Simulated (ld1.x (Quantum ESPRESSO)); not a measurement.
## PBE TM dataset for Pu (Z = 94), fully relativistic all-electron reference.

```json
{"Element": "plutonium", "Generator": "ld1.x (Quantum ESPRESSO) 7.5", "Type": "norm-conserving Troullier–Martins (Kleinman–Bylander form)", "Functional": "PBE", "Relativity": "fully relativistic", "Frozen core": "[Xe] 4f14 5d10", "Valence charge": "16", "Reference configuration": "5f5 6s2 6p6 6d0 7s0 7p0 (charge +3)", "Partial waves": "6p (bound): rc 2.15 bohr; 6d (bound, empty): rc 2.40 bohr; 5f (bound): rc 2.44 bohr; 6s (bound): rc 2.45 bohr", "Local potential": "the s channel", "Core correction": "none"}
```

Open shells are filled in proportion to 2j + 1 (rel_dist='average').

Poles of the logarithmic derivatives, all-electron (AE) and pseudo (PS). s: poles at -5.4, 2.4 (AE) and -5.4, -0.3 (PS) Ry. p1/2: poles at -3.8, 3.8 (AE) and -3.8, 0.3 (PS) Ry. p3/2: poles at -2.8 (AE) and -2.8, 2.8 (PS) Ry. d3/2: poles at -0.3 (AE) and -0.4 (PS) Ry. d5/2: poles at -0.1 (AE) and -0.2 (PS) Ry. f5/2: poles at -2.0, 3.5 (AE) and -2.0, 3.7 (PS) Ry. f7/2: poles at -1.9, 3.6 (AE) and -1.9, 3.8 (PS) Ry. Test radius 2.65 bohr.

- Cutoffs needed: 70 Ry and 80 Ry (the cutoffs (Ry, on a coarse ladder) from which the occupation-weighted sum of valence levels, in a spherical-Bessel basis at the reference potential, stays within 10 and 1 mRy of its value at 400 Ry)
- Ghost test: ghost state, extra bound levels that the all-electron valence spectrum of the same l lacks: p1/2 at -24.3 eV; a true bound ghost makes a file unfit for plane-wave use (spherical-Bessel basis up to 400 Ry, 20 bohr box)
- Configuration tests: 1 of 7 tests not solved or not reliable; not counted: 5f6 6s2 6p6 6d0 7s2 7p0 (solver errors, printed error +4.9 eV)

The run behind this needed 4.8 s (wall time) on one thread (processor not recorded).
